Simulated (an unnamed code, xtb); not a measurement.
PBE against B3LYP (VWN5) for C5H10Si, multiplicity 1. Each level is taken at its own relaxed geometries (xtb for GFN2-xTB; the unnamed code for the rest; where no basis is named, def2-TZVP; DFT functionals carry a dispersion term only where D3 is named).

The structure compared is the lowest at B3LYP (VWN5) among those that both levels reach and that pass the checks made (modes over 15 cm⁻¹, clear bonding, no singlet with degenerate open orbitals and, where defined, T1 under 0.022 for singlets or 0.03 for open shells and <S²> within 0.1 of the pure value). Its geometry at B3LYP (VWN5):

```xyz
16

C     -0.5943     1.3936     0.1788
Si     0.6394     0.0321     0.6721
C     -0.4972    -1.4252     0.2210
C     -1.6971    -0.7319    -0.3855
C     -1.7431     0.6016    -0.4054
C      2.2400     0.0725    -0.3118
H     -0.1849     2.1014    -0.5498
H     -0.9239     1.9967     1.0313
H      0.9660     0.0650     2.1233
H     -0.7853    -2.0238     1.0915
H     -0.0395    -2.1246    -0.4866
H     -2.5101    -1.3245    -0.7952
H     -2.5944     1.1244    -0.8317
H      2.8730    -0.7848    -0.0700
H      2.8123     0.9781    -0.0963
H      2.0392     0.0496    -1.3858
```
Charge 0, spin multiplicity 1.

```tsv
quantity	GFN2-xTB	PBE	B3LYP (VWN5)	PBE − B3LYP (VWN5)
CC[SiH2][C@H]1[C]C1 (C1) above C[SiH]1CC=CC1 (Cs) (kcal/mol)	-	99.7	98.2	+1.5
C=C(C)[Si](=C)C (Cs) above C[SiH]1CC=CC1 (Cs) (kcal/mol)	41.8	32.0	30.7	+1.3
C[C@@H]1C(=[SiH2])[C@@H]1C (Cs) above C[SiH]1CC=CC1 (Cs) (kcal/mol)	28.7	58.3	61.1	-2.7
C#[Si]CCCC (C1) above C[SiH]1CC=CC1 (Cs) (kcal/mol)	-	82.1	84.9	-2.8
C[Si][C@H]1C[C@@H]1C (C1) above C[SiH]1CC=CC1 (Cs) (kcal/mol)	29.3	46.4	48.1	-1.7
C=C1C[Si@H]1CC (C1) above C[SiH]1CC=CC1 (Cs) (kcal/mol)	41.4	40.2	41.0	-0.7
shortest C–C bond (Å)	1.321	1.344	1.334	+0.009
longest C–C bond (Å)	1.500	1.512	1.513	-0.001
mean C–H bond (Å)	1.087	1.100	1.092	+0.008
mean C–Si bond (Å)	1.907	1.899	1.895	+0.004
mean Si–H bond (Å)	1.472	1.501	1.488	+0.013
highest mode (cm⁻¹)	3067	3084	3151	-66
```

A dash: that level gave no like point that passes the checks.

Energy differences are electronic, without zero-point terms. The ab initio and DFT runs are restricted. Only some starts were tried; other isomers or loose complexes may lie lower. Modes are matched by rank, not by symmetry. 

B3LYP (VWN5) is itself an approximate functional, so these are differences between two approximations. Differences are taken before rounding.
PBE, B3LYP (VWN5): The multiplicity was held at 1; other spin states were not compared, and one may lie lower.
Bonds are judged by distance (1.2 times the sum of covalent radii, 1.32 for bridging hydrogen, 1.5 where pieces are held stiffly; atoms across a flat four-ring of two O, N, S or halogen bridges, and doubly bridged s-block atoms, are not joined).
